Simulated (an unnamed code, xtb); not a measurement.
# C4H5Cl3O: 3 structures ranked

3 gas-phase structures of C4H5Cl3O, from a drawn sample of its isomers (lower ones may exist). Each was relaxed with GFN2-xTB; where two conformers were screened, the lower at r2SCAN-D4/def2-SVP is listed:

A. `C[C@H](C=O)C(Cl)(Cl)Cl`, a singlet
B. `O=CCC(Cl)(Cl)CCl`, a singlet
C. `CO/C=C/C(Cl)(Cl)Cl`, a singlet

**Question.** Make a reasoned guess at their ranking by r2SCAN-D4/def2-SVP single-point energy.

**Answer.** Calculated order at r2SCAN-D4/def2-SVP: B (0.0), A (20.7), C (95.9) kJ/mol.

Energies above the lowest of each column, in kJ/mol; the last columns are at B3LYP-D3(BJ)/def2-SVP geometries and were run for some of them only (a dash: not run or not comparable):

```tsv
structure	GFN2-xTB	HF/STO-3G	r2SCAN-D4/def2-SVP	B3LYP-D3(BJ)/def2-SVP	CCSD(T)/def2-SVP + ΔMP2/def2-TZVPP
B	0.0	0.0	0.0	0.0	0.0
A	8.3	30.6	20.7	22.6	26.0
C	19.2	85.9	95.9	–	–
```

Every level run on B puts it lowest or level with the lowest. Some further structures that were screened fall inside this span and aren't listed. Flexible structures stand in one conformer each, not always the lowest. Frequencies (GFN2-xTB) were run for A, B alone. ΔMP2 is the change of the MP2 energy from the smaller to the larger basis.

Programs: unnamed code, xtb 6.7.1.

Wall times with 13 atoms in the input: unnamed code (12 runs), 0.28 to 35 s each. They ran on 4 threads of Arm Neoverse V1. The hosts were shared with other jobs. The unnamed code was a development build.
